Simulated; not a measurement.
Reaction (redistribution): `[F][In]([SH])[Br]` + `COB(N)Br` → `[F][In]([Br])[Br]` + `COB(N)S`

Program: an electronic-structure code. Geometries: PBE0-D4/def2-TZVP. ΔE: electronic, gas phase. CBS: MP2 limit from def2 TZ/QZ plus the TZ coupled-cluster correction, frozen cores. Functionals use def2-TZVPP. def2 core potentials past Kr. For Br, In outer-core shells are correlated without core-valence functions, which leaves a few kJ/mol of doubt a bond. Scalar relativity is left out up to krypton. Each species was taken in one conformer, which may not be the lowest.

`[F][In]([SH])[Br]`:

Z-matrix (Å, degrees):
```
In
F 1 1.935
Br 1 2.439 2 115.3
S 1 2.351 2 118.0 3 179.8
H 4 1.345 1 92.1 2 179.9
```

`COB(N)Br`:

Z-matrix (Å, degrees):
```
C
O 1 1.411
H 1 1.090 2 107.3
H 1 1.093 2 111.2 3 119.4
H 1 1.093 2 111.2 3 -119.4
B 2 1.351 1 124.4 3 -179.4
Br 6 1.955 2 121.4 1 0.1
N 6 1.394 2 120.5 1 -179.9
H 8 1.003 6 123.0 2 -180.0
H 8 1.005 6 121.5 2 0.0
```

`[F][In]([Br])[Br]`:

Cartesian coordinates in Å:
```
F -1.923 -0.432 0.335
In -0.067 -0.015 0.012
Br 1.240 0.748 1.907
Br 0.750 -0.302 -2.254
```

`COB(N)S`:

Cartesian coordinates in Å:
```
C -0.416 0.379 -1.578
O 0.220 0.716 -0.374
B 0.243 -0.079 0.736
N 0.921 0.403 1.866
S -0.548 -1.736 0.868
H -1.492 0.233 -1.438
H -0.267 1.205 -2.273
H 0.013 -0.527 -2.020
H 0.999 -0.100 2.729
H 1.372 1.301 1.857
H -1.046 -1.795 -0.374
```

Problem. Is it downhill or uphill in electronic energy at CCSD(T)/CBS, and by how much? (Best estimate.)

Solution. The program gave: Downhill: ΔE = -5.1 kJ/mol.

Problem. What do these levels give: ωB97M-V, r2SCAN, MP2/def2-TZVPP, MP2/def2-QZVPP, SCS-MP2/def2-QZVPP, HF/CBS(def2)? (Estimate.)

Solution. The calculation gave: ωB97M-V -5.5, r2SCAN -6.9, MP2/def2-TZVPP -0.6, MP2/def2-QZVPP -1.8, SCS-MP2/def2-QZVPP -3.7, HF/CBS(def2) -15.5 kJ/mol.

Largest T1 diagnostic among the species: 0.013.

In def2-TZVPP, CCSD(T) changes the Hartree–Fock value by +11.1 kJ/mol (the triples alone add +1.1 kJ/mol) and MP2 changes it by +14.0 kJ/mol.

Wall-clock times of runs on species here (4 to 11 atoms): PBE0-D4/def2-TZVPP single point (4 runs), 2.1 to 4.9 s each on 2 to 4 threads; wB97M-V/def2-TZVPP single point (4 runs), 7 to 15 s each on 2 to 4 threads; PBE0-D4/def2-TZVP relaxation (4 runs), 20 to 54 s each on 2 to 4 threads, plus one NVIDIA H100 GPU for one of the runs; PBE0-D4/def2-TZVP vibrational analysis (3 runs), 47 s to 2.3 min each on 4 threads. They ran on AMD EPYC 7R13 or Arm Neoverse V1 (where recorded). Some hosts and some GPUs were shared, and the program was a development build.
